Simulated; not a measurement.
# C2H3ClNSi (SMILES C[Si](Cl)C#N): the energy to break a bond

C2H3ClNSi: 8 atoms, total charge 0, spin state doublet. As SMILES, `C[Si](Cl)C#N`. Geometry: optimised at wB97X-V/def2-SVP.

```xyz
8

C    -0.7134   -0.5423    0.7879
Si    0.6014    0.6682    0.2404
Cl    2.4961   -0.0988    0.5146
C     0.4026    1.0026   -1.5817
N     0.2468    1.2842   -2.6968
H    -0.5976   -1.4881    0.2313
H    -0.6289   -0.7525    1.8654
H    -1.7148   -0.1304    0.5832
```

Wanted: the dissociation energy of the Si2–C1 bond into singlet SiCNCl and doublet CH3 (shapes relaxed at wB97X-V/def2-SVP, no zero-point term). 1 Eh = 2625.50 kJ/mol = 27.2114 eV. Totals in Eh; open shells run unrestricted unless said.

| level | program | C2H3ClNSi | singlet SiCNCl | doublet CH3 |
| --- | --- | --- | --- | --- |
| UPBE/def2-SVP | unnamed code | -881.627184 | -841.789285 | -39.740248 |
| U-r2SCAN/def2-SVP | unnamed code | -882.000164 | -842.119325 | -39.780539 |
| UMP2/def2-SVP, 13 core orbitals frozen | unnamed code | -880.674213 | -840.921142 | -39.659347 |

Q: Work out the dissociation energy at each level.

A: 
1. UPBE/def2-SVP: (-841.789285) + (-39.740248) − (-881.627184) = 0.097651 Eh = 256.4 kJ/mol = 2.66 eV.
2. U-r2SCAN/def2-SVP: (-842.119325) + (-39.780539) − (-882.000164) = 0.100300 Eh = 263.3 kJ/mol = 2.73 eV.
3. UMP2/def2-SVP: (-840.921142) + (-39.659347) − (-880.674213) = 0.093724 Eh = 246.1 kJ/mol = 2.55 eV.

The levels span 246 to 263 kJ/mol; no measured value is set beside them. A fragment with an even electron count was run as a singlet and may have a lower triplet. A bond enthalpy at 298 K also holds the loss of zero-point energy and thermal terms.

Timing: 9 timed runs behind this (inputs of 4 to 8 atoms) took 0.1 to 10 s of wall time each (median 1.1 s), on one thread of Arm Neoverse V1. Launch command of the longest: `dft run run.yaml --threads 1 --pin off --max-ram 3480MiB --events-out events.jsonl --progress --plain --runs-dir runs`. The hosts were shared, so the times are rough. The program was a development build.
